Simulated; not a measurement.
Reaction (ligand exchange at the Sb–C bond): `CC[CH2][SbH2]` + `NC=O` → `O=C[NH][SbH2]` + `CCC`

Gas-phase electronic energies from the program, PBE0-D4/def2-TZVP geometries. CCSD(T)/CBS adds triple-zeta CCSD(T) − MP2 to the extrapolated MP2 energy (def2 sets, frozen cores). This one scheme is used for every species. DFT in def2-TZVPP. def2 core potentials past Kr. For Sb outer-core shells are correlated without core-valence functions, which leaves a few kJ/mol of doubt a bond. One conformer a species, not always the lowest.

```
             level  ΔE (kcal/mol)  difference from CCSD(T)/CBS
         r2SCAN-D4           -6.4                         -0.8
           ωB97X-V           -6.4                         -0.8
              PBE0           -5.3                          0.3
     HF/def2-TZVPP           -6.7                         -1.1
    MP2/def2-TZVPP           -4.7                          0.9
SCS-MP2/def2-TZVPP           -5.7                         -0.1
CCSD(T)/def2-TZVPP           -5.3                          0.3
     HF/def2-QZVPP           -7.0                         -1.4
    MP2/def2-QZVPP           -4.9                          0.7
      HF/CBS(def2)           -7.0                         -1.4
       CCSD(T)/CBS           -5.6                            0
```

Largest T1 diagnostic among the species: 0.017.

In def2-TZVPP, CCSD(T) changes the Hartree–Fock value by +1.4 kcal/mol (the triples alone add −0.1 kcal/mol) and MP2 changes it by +2.0 kcal/mol. From PBE to PBE0 (25 % exact exchange), in def2-TZVPP and without D4, ΔE moves by +0.8 kcal/mol.

CCSD(T)/CBS has its own doubt, a few kJ/mol and more with outer-core shells, so smaller differences from it don't rank the levels.

Wall-clock times of runs on species here (6 to 13 atoms): PBE0-D4/def2-TZVPP single point (4 runs), 0.3 to 4 s each; wB97X-V/def2-TZVPP single point (4 runs), 0.75 to 8.5 s each; MP2/def2-QZVPP single point (3 runs), 17 to 29 s each; PBE0-D4/def2-TZVP vibrational analysis (3 runs), 7 s to 1.9 min each. They ran on 2 to 4 threads of various AMD EPYC, Arm Neoverse and Intel Xeon processors (where recorded). Some hosts were shared, so the times are rough. The program was a development build.
